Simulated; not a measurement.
**C2H6SSi: which of these isomers lies lowest?**

2 of its isomers, all singlets with charge 0: A = `C=CS[SiH3]`; B = `C=C([SiH3])S`.

Shapes, held fixed at every level: PBE0-D4/def2-TZVP. Flexible molecules stand in one conformer, not always the lowest. Programs: an electronic-structure code.

A:

```xyz
10

C    -0.1956    2.1948    0.2814
C    -0.2263    0.8802    0.4522
S    -1.0589   -0.2106   -0.6516
Si    0.2213   -1.9105   -0.4894
H    -0.6346    2.6713   -0.5875
H     0.2681    2.8314    1.0256
H     0.2180    0.4217    1.3312
H    -0.4800   -3.0123   -1.1911
H     0.4228   -2.2452    0.9451
H     1.5482   -1.6720   -1.1128
```

B:

```xyz
10

C    -0.6481    1.2612    0.0877
C     0.1373    0.2485   -0.2833
Si    0.0802   -1.3781    0.6473
S     1.2684    0.2964   -1.6199
H    -1.3252    1.1560    0.9279
H    -0.6481    2.2206   -0.4228
H     1.4167   -1.6951    1.2135
H    -0.3138   -2.4811   -0.2667
H    -0.9163   -1.2389    1.7382
H     1.0317    1.5595   -2.0188
```

Electronic energies in kJ/mol, without zero-point or thermal terms.

```json
{"level": "B3LYP-D4/def2-TZVPP", "kind": "global hybrid", "B − A": "+51.5"}
{"level": "BHLYP-D4/def2-TZVPP", "kind": "global hybrid", "B − A": "+53.3"}
{"level": "PBE0-D4/def2-TZVPP", "kind": "global hybrid", "B − A": "+54.2"}
{"level": "r2SCAN0-D4/def2-TZVPP", "kind": "global hybrid", "B − A": "+54.9"}
{"level": "wB97M-V/def2-TZVPP", "kind": "range-separated hybrid", "B − A": "+52.0"}
{"level": "B2PLYP/def2-TZVPP", "kind": "double hybrid", "B − A": "+52.8"}
{"level": "MP2/def2-TZVPP", "kind": "perturbation theory", "B − A": "+51.6"}
{"level": "CCSD(T)/CBS estimate", "kind": "coupled cluster or CI", "B − A": "+52.3"}
```

The highest level, CCSD(T)/CBS estimate, puts A lowest of these. All levels agree on that. The B − A difference spans +51.5 to +54.9 kJ/mol over the levels. The CBS estimate extrapolates MP2 from def2-TZVPP and def2-QZVPP and adds CCSD(T) − MP2 in the triple-zeta set, cores frozen.

Cost: 18 timed runs behind this (inputs of 10 atoms) needed 4.1 s to 3.6 min of wall time each (median 9.5 s), on 2 threads of Arm Neoverse V2 (where recorded). Among them: PBE0-D4/def2-TZVPP single point (2 runs), 4.1 to 4.2 s each; B3LYP-D4/def2-TZVPP single point (2 runs), 6.5 to 7 s each; MP2/def2-QZVPP single point (2 runs), 33 to 37 s each; PBE0-D4/def2-TZVP vibrational analysis (2 runs), 2.9 to 3.6 min each. The times give a sense of scale, and aren't a controlled comparison. Some hosts were shared with other jobs. The program was a development build.
